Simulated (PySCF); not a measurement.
Two species compared at the same levels of theory.

First species: C5H9FO2S.
SMILES: `CC[C@@H]1[C@@H](F)CS1(=O)=O`

Second species: C8H13ClO.
InChI=1S/C8H13ClO/c1-3-6-5(2)4-7(6)8(9)10/h5-7H,3-4H2,1-2H3/t5-,6-,7-/m0/s1

Levels: PBE0/pcSseg-1 for dipole moment, HOMO energy, LUMO energy and HOMO–LUMO gap; GFN2-xTB for rotational constant A and rotational constant C. Geometries: GFN2-xTB. All species are isolated and taken at one optimised geometry, non-relativistic unless stated. Electronic properties by PySCF.

The conformers computed, where there is a choice (atom-mapped SMILES and torsion angles):
- `[CH3:1][CH2:2][C@@H:3]1[C@@H:4]([F:5])[CH2:6][S:7]1(=[O:8])=[O:9]`: C1–C2–C3–C4 172°
- `[CH3:1][CH2:2][C@@H:3]1[C@@H:4]([C:5](=[O:6])[Cl:7])[CH2:8][C@@H:9]1[CH3:10]`: C1–C2–C3–C4 -70°, C3–C4–C5–O6 -123°

Values for the first species:

* Dipole moment: 3.43 D
* HOMO energy: -8.34 eV
* LUMO energy: 0.46 eV
* HOMO–LUMO gap: 8.80 eV
* Rotational constant A: 1.661 GHz
* Rotational constant C: 0.938 GHz

(1) Estimate the same properties for the second species, and the change in each.

## Answers

(1) 
```tsv
property	first	second	second less first
dipole moment	3.43 D	3.49 D	+0.06 D
HOMO energy	-8.34 eV	-8.12 eV	+0.22 eV
LUMO energy	0.46 eV	-1.00 eV	-1.46 eV
HOMO–LUMO gap	8.80 eV	7.12 eV	-1.68 eV
rotational constant A	1.661 GHz	1.467 GHz	-0.194 GHz
rotational constant C	0.938 GHz	0.665 GHz	-0.273 GHz
```

On the first: In atomic units the dipole is 1.35 e·bohr (1 au = 2.5417 D).

On the second: The dipole matches unit charges of opposite sign 0.73 Å apart (1 e·Å = 4.8032 D).

Of two timed runs behind this (PBE0/pcSseg-1 NMR shielding; inputs of 18 to 23 atoms), the shorter needed 42 s of wall time and the longer 73 s, on one thread of Arm Neoverse V1 or Arm Neoverse V2. The hosts were shared, so the times are rough.
